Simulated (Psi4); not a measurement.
AgF (SMILES [F][Ag]), singlet, at a GFN2-xTB geometry (such geometries of metal compounds can be far from the true shape) (core potentials on Ag).

Psi4 was given this input:
```
memory 2 GB

molecule {
0 1
Ag   -0.00000000   -0.00000000   -0.31678464
F     0.00000000    0.00000000    1.65431980
}

set {
  basis def2-sv(p)
}

energy('scf')
print_variables()
```

**Question.** What number of basis functions does HF/def2-SV(P) (Psi4) give?

**Answer.** 38

**Question.** What is the computed total energy (HF/def2-SV(P))?

**Answer.** -245.4222 Eh

**Question.** What is the computed nuclear repulsion energy (HF/def2-SV(P))?

**Answer.** 45.9079 Eh
